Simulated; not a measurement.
# Molecular dynamics of LiCa18

input.yaml

```yaml
crystal:
  lattice:
    - [7.891312, 0.0, 0.0]
    - [5.918484, 10.251115, 0.0]
    - [0.0, 0.0, 19.443229]
  atoms:
    - { symbol: Ca, position: [0.1666667, 0.1111111, 0.0514318] }
    - { symbol: Ca, position: [0.6666667, 0.1111111, 0.0514318] }
    - { symbol: Ca, position: [0.1666667, 0.4444444, 0.0514318] }
    - { symbol: Ca, position: [0.6666667, 0.4444444, 0.0514318] }
    - { symbol: Ca, position: [0.1666667, 0.7777778, 0.0514318] }
    - { symbol: Ca, position: [0.6666667, 0.7777778, 0.0514318] }
    - { symbol: Ca, position: [-0.16661524, 0.22234609, 0.21005195] }
    - { symbol: Ca, position: [0.33297423, 0.22263975, 0.20863666] }
    - { symbol: Ca, position: [-0.16600806, 0.55510175, 0.2096884] }
    - { symbol: Ca, position: [0.33283746, 0.55561605, 0.20963056] }
    - { symbol: Ca, position: [-0.16724349, 0.88898377, 0.21110688] }
    - { symbol: Ca, position: [0.33433407, 0.88828184, 0.21233213] }
    - { symbol: Ca, position: [0.00040954, -0.00041735, 0.36931754] }
    - { symbol: Ca, position: [0.49749937, 0.00326159, 0.37192251] }
    - { symbol: Ca, position: [0.00463789, 0.33600768, 0.36848453] }
    - { symbol: Ca, position: [0.49177066, 0.33602314, 0.36782316] }
    - { symbol: Ca, position: [0.00393123, 0.66083231, 0.36973422] }
    - { symbol: Ca, position: [0.5026869, 0.66329152, 0.37416551] }
    - { symbol: Li, position: [0.17377371, 0.43828198, 0.50686356] }
basis:
  ecutwfc: 420.0
kpoints:
  mp_grid: { grid: [3, 2, 1] }
hamiltonian:
  xc: pbe
scf:
  occupations: { method: fermi_dirac, width: 0.05 }
  lower_state_search: "off"
md:
  timestep: 1
  n_steps: 140
  ensemble: nve
  temperature: 600.0
  initial_velocities: maxwell_boltzmann
  seed: 684048
  constraints: [{ sites: [0, 1, 2, 3, 4, 5] }]
```

Command:

```bash
$ dft run input.yaml --threads 4 --pin off --max-ram 10240MiB --backend cpu --events-out ev --progress --plain --runs-dir out
```

It starts from a relaxed structure.

Output, in part (step lines):

```
md step     0: t =     0.00 fs  T =   600.0 K  F+E_penalty+E_count = -32903.19312564 eV  E_kin = 1.008228 eV  conserved = -32902.18489765 eV  (10 SCF iters)
md step     1: t =     1.00 fs  T =   599.6 K  F+E_penalty+E_count = -32903.19244928 eV  E_kin = 1.007552 eV  conserved = -32902.18489731 eV  (7 SCF iters)
md step     2: t =     2.00 fs  T =   598.7 K  F+E_penalty+E_count = -32903.19092727 eV  E_kin = 1.006031 eV  conserved = -32902.18489677 eV  (7 SCF iters)
md step     3: t =     3.00 fs  T =   597.3 K  F+E_penalty+E_count = -32903.18856423 eV  E_kin = 1.003668 eV  conserved = -32902.18489612 eV  (7 SCF iters)
md step     4: t =     4.00 fs  T =   595.4 K  F+E_penalty+E_count = -32903.18536660 eV  E_kin = 1.000471 eV  conserved = -32902.18489535 eV  (7 SCF iters)
md step     5: t =     5.00 fs  T =   593.0 K  F+E_penalty+E_count = -32903.18134268 eV  E_kin = 0.996448 eV  conserved = -32902.18489454 eV  (2 SCF iters)
md step     6: t =     6.00 fs  T =   590.1 K  F+E_penalty+E_count = -32903.17650259 eV  E_kin = 0.991609 eV  conserved = -32902.18489380 eV  (2 SCF iters)
md step     7: t =     7.00 fs  T =   586.8 K  F+E_penalty+E_count = -32903.17085823 eV  E_kin = 0.985965 eV  conserved = -32902.18489302 eV  (3 SCF iters)
[... lines left out ...]
md step   139: t =   139.00 fs  T =   399.4 K  F+E_penalty+E_count = -32902.85598369 eV  E_kin = 0.671119 eV  conserved = -32902.18486435 eV  (3 SCF iters)
md step   140: t =   140.00 fs  T =   398.0 K  F+E_penalty+E_count = -32902.85367487 eV  E_kin = 0.668811 eV  conserved = -32902.18486372 eV  (7 SCF iters)
```

The steps, from the saved trajectory:

| time (fs) | T (K) | potential energy less start (eV) | conserved less start (meV/atom) |
| --- | --- | --- | --- |
| 0.0 | 600 | 0.000 | 0.00 |
| 4.0 | 595 | 0.008 | 0.00 |
| 8.0 | 583 | 0.029 | 0.00 |
| 12.0 | 563 | 0.062 | 0.00 |
| 16.0 | 537 | 0.106 | 0.00 |
| 20.0 | 505 | 0.160 | 0.00 |
| 24.0 | 468 | 0.222 | 0.00 |
| 28.0 | 428 | 0.289 | 0.00 |
| 32.0 | 387 | 0.358 | 0.00 |
| 36.0 | 345 | 0.429 | 0.00 |
| 40.0 | 304 | 0.497 | 0.00 |
| 44.0 | 266 | 0.562 | 0.00 |
| 48.0 | 231 | 0.620 | 0.00 |
| 52.0 | 201 | 0.670 | 0.00 |
| 56.0 | 177 | 0.711 | 0.01 |
| 60.0 | 158 | 0.742 | 0.01 |
| 64.0 | 146 | 0.763 | 0.01 |
| 68.0 | 141 | 0.772 | 0.01 |
| 72.0 | 141 | 0.771 | 0.01 |
| 76.0 | 148 | 0.760 | 0.00 |
| 80.0 | 160 | 0.740 | 0.00 |
| 84.0 | 176 | 0.713 | 0.00 |
| 88.0 | 196 | 0.679 | 0.00 |
| 92.0 | 219 | 0.641 | 0.00 |
| 96.0 | 243 | 0.599 | 0.00 |
| 100.0 | 269 | 0.557 | 0.00 |
| 104.0 | 294 | 0.514 | 0.00 |
| 108.0 | 318 | 0.474 | 0.00 |
| 112.0 | 340 | 0.437 | 0.00 |
| 116.0 | 360 | 0.404 | 0.00 |
| 120.0 | 376 | 0.376 | 0.00 |
| 124.0 | 389 | 0.355 | 0.00 |
| 128.0 | 397 | 0.340 | 0.00 |
| 132.0 | 402 | 0.333 | 0.00 |
| 136.0 | 402 | 0.333 | 0.00 |
| 140.0 | 398 | 0.339 | 0.00 |

The run went to its last step. The conserved energy stayed within 0.0053 meV per atom of its start (net change 0.0018 meV per atom), so the integration is sound. Over the second half the temperature averaged 0.48 of the 600 K drawn at the start: a run that starts near a minimum puts about half its kinetic energy into the potential. A run of 0.14 ps of so small a system gives no equilibrium averages. Limits of this set-up: coarse k mesh, thin slab, slab without dipole correction.

Mean squared displacements from the first frame to the last: Ca 0.09 Å², Li 0.52 Å².

Last frame:

```xyz
19
Lattice="7.8913 0.0000 0.0000 5.9185 10.2511 0.0000 0.0000 0.0000 19.4432" Properties=species:S:1:pos:R:3
Ca 1.973 1.139 1.000
Ca 5.918 1.139 1.000
Ca 3.946 4.556 1.000
Ca 7.891 4.556 1.000
Ca 5.918 7.973 1.000
Ca 9.864 7.973 1.000
Ca 0.005 2.284 4.213
Ca 3.804 2.150 4.066
Ca 2.057 5.510 4.298
Ca 5.890 5.605 4.179
Ca 4.117 9.084 4.178
Ca 7.851 8.971 4.213
Ca 0.017 -0.207 7.425
Ca 4.002 -0.422 7.231
Ca 1.817 3.187 7.464
Ca 5.732 3.061 7.031
Ca 3.673 6.489 7.597
Ca 7.611 6.333 7.639
Li 4.510 4.037 9.966
```

Run time: 16 min on 4 threads of Intel(R) Xeon(R) Platinum 8488C (Sapphire Rapids) (shared host), peak memory 3.1 GiB.
